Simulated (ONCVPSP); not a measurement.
Configuration tests for Sr (Z = 38) (ONCV)

* Element: strontium
* Generator: ONCVPSP 4.0.1
* Type: optimised norm-conserving Vanderbilt (ONCV)
* Functional: PBE
* Relativity: scalar-relativistic
* Frozen core: [Kr]
* Valence charge: 2
* Reference configuration: 5s1.5 5p0.5
* Partial waves: 5s: rc 3.35 bohr, ncon 4, nbas 8, qcut 1.6 1/bohr, 2 projectors, debl 2.9 Ha; 5p: rc 3.70 bohr, ncon 3, nbas 6, qcut 2.3 1/bohr, 1 projector; d scattering state at 0.19 Ha: rc 3.60 bohr, ncon 4, nbas 7, qcut 3.2 1/bohr, 2 projectors, debl 2.8 Ha
* Local potential: polynomial inside 2.45 bohr (lpopt 5, dvloc0 2 Ha)
* Core correction: Teter function, fcfact 2.5, rcfact 1.1

In the d channel the program set the typed energies aside and used -0.064, 2.736 Ha.

Energies are relative to the spin-unpolarised reference configuration 5s1.5 5p0.5; without spin polarisation the order of configurations can differ from experiment.

```tsv
valence configuration	charge	ΔE all-electron (eV)	error AE − PS (meV)
5s2 5p0	0	-1.135	+0.8
5s1 5p0	+1	4.750	-3.5
5s1.5 5p0	+0.5	1.204	-1.8
4d1 5s1 5p0	0	1.189	+102
```

Levels in the configuration 5s2 5p0:

```
level  all-electron (eV)  pseudo (eV)
   5s             -3.526       -3.528
```

Note: no bound ghost flagged; GHOST(+) flagged for s at 73.2 eV.

The ONCVPSP run behind this took 3.3 s of wall time on one thread (processor not recorded).
